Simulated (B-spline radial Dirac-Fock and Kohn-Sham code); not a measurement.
**Core and valence levels of At⁴⁵⁺**

System: At⁴⁵⁺, [Kr] 4d4; nuclear rms radius 5.5391 fm (A = 210).

Level of theory: ΔSCF Dirac-Fock with Breit, self-energy and vacuum polarisation, finite nucleus, configuration average; a B-spline atomic structure program. Correlation energy is missing from these numbers. Energies are counted from the vacuum level.

All terms are in eV, carry their sign (relaxation lowers the binding energy) and add up to the binding energy; ⟨r⟩ is the mean radius of the orbital in the initial state.

| subshell | −ε (Koopmans) | relaxation | Breit | self-energy | vacuum polarisation | binding energy | ⟨r⟩ (bohr) |
| --- | --- | --- | --- | --- | --- | --- | --- |
| K | 98555.7 | -65.60 | -367.30 | -249.53 | 55.87 | 97929.1 | 0.015 |
| L1 | 19799.1 | -27.46 | -44.74 | -38.77 | 8.26 | 19696.4 | 0.064 |
| L2 | 19094.1 | -32.47 | -72.86 | -2.02 | 0.69 | 18987.4 | 0.052 |
| L3 | 16489.2 | -28.01 | -41.64 | -3.35 | -0.27 | 16415.9 | 0.061 |
| M1 | 6483.4 | -7.32 | -9.36 | -9.27 | 1.94 | 6459.4 | 0.163 |
| M2 | 6171.0 | -8.26 | -15.23 | -0.70 | 0.18 | 6147.0 | 0.154 |
| M3 | 5561.5 | -6.91 | -8.38 | -0.89 | -0.08 | 5545.2 | 0.170 |
| M4 | 5065.1 | -9.06 | -6.94 | 0.63 | -0.09 | 5049.7 | 0.147 |
| M5 | 4937.7 | -8.49 | -4.71 | 0.29 | -0.09 | 4924.7 | 0.152 |
| N1 | 2923.8 | -1.13 | -2.90 | -2.91 | 0.61 | 2917.4 | 0.334 |
| N2 | 2778.4 | -1.25 | -4.61 | -0.21 | 0.06 | 2772.4 | 0.330 |
| N3 | 2586.8 | -1.03 | -2.50 | -0.28 | -0.03 | 2583.0 | 0.354 |
| N4,5 | 2352.1 | -1.12 | -1.51 | 0.13 | -0.03 | 2349.6 | 0.349 |

For the deepest level, K (1s), the Breit terms make up -0.375 % of the binding energy, QED -0.198 % and orbital relaxation -0.067 %.

Spin-orbit splittings: 2p 2571.5 eV, 3p 601.8 eV, 3d 125.0 eV, 4p 189.4 eV.

Going to the tabulated ground configuration of the next ion removes an electron from N4,5 (4d), computed at 2349.6 eV. NIST lists 2373 ± 4 eV as the ionisation energy of this species (theoretical), +23.43 eV from the computed value. Where a p, d or f shell is open in either ion the computed value averages over both j values and all terms, while the table refers to the lowest levels; that difference holds spin-orbit splitting (largest in heavy or highly charged ions), term energies where several electrons share open shells, and correlation, and it can reach 10 % or more.
